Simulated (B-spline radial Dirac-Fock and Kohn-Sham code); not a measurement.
Magnetic form factor of the 4d shell of Ac⁴⁶⁺

System: the Ac⁴⁶⁺ ion, [Kr] 4d7.

The computed values come from a B-spline atomic structure program: configuration-average Dirac-Fock orbitals. ⟨j_K⟩ is the integral of the 4d radial density with the spherical Bessel function j_K(4πsr), s = sin θ/λ.

| s (Å⁻¹) | ⟨j0⟩ | ⟨j2⟩ | ⟨j4⟩ |
| --- | --- | --- | --- |
| 0 | 1.0000 | 0.0000 | 0.0000 |
| 0.05 | 0.9977 | 0.0009 | 0.0000 |
| 0.1 | 0.9909 | 0.0036 | 0.0000 |
| 0.15 | 0.9796 | 0.0081 | 0.0000 |
| 0.2 | 0.9640 | 0.0143 | 0.0001 |
| 0.25 | 0.9443 | 0.0220 | 0.0002 |
| 0.3 | 0.9207 | 0.0312 | 0.0004 |
| 0.35 | 0.8934 | 0.0417 | 0.0007 |
| 0.4 | 0.8629 | 0.0533 | 0.0011 |
| 0.45 | 0.8293 | 0.0659 | 0.0017 |
| 0.5 | 0.7931 | 0.0792 | 0.0026 |
| 0.6 | 0.7146 | 0.1071 | 0.0051 |
| 0.7 | 0.6304 | 0.1353 | 0.0088 |
| 0.8 | 0.5439 | 0.1623 | 0.0141 |
| 0.9 | 0.4581 | 0.1865 | 0.0208 |
| 1 | 0.3757 | 0.2067 | 0.0291 |
| 1.1 | 0.2990 | 0.2220 | 0.0386 |
| 1.2 | 0.2299 | 0.2318 | 0.0493 |
| 1.4 | 0.1183 | 0.2347 | 0.0723 |
| 1.6 | 0.0443 | 0.2175 | 0.0947 |

Radial moments of the shell: ⟨r²⟩ = 0.1239, ⟨r⁴⟩ = 0.02247, ⟨r⁶⟩ = 0.005360 in powers of bohr.
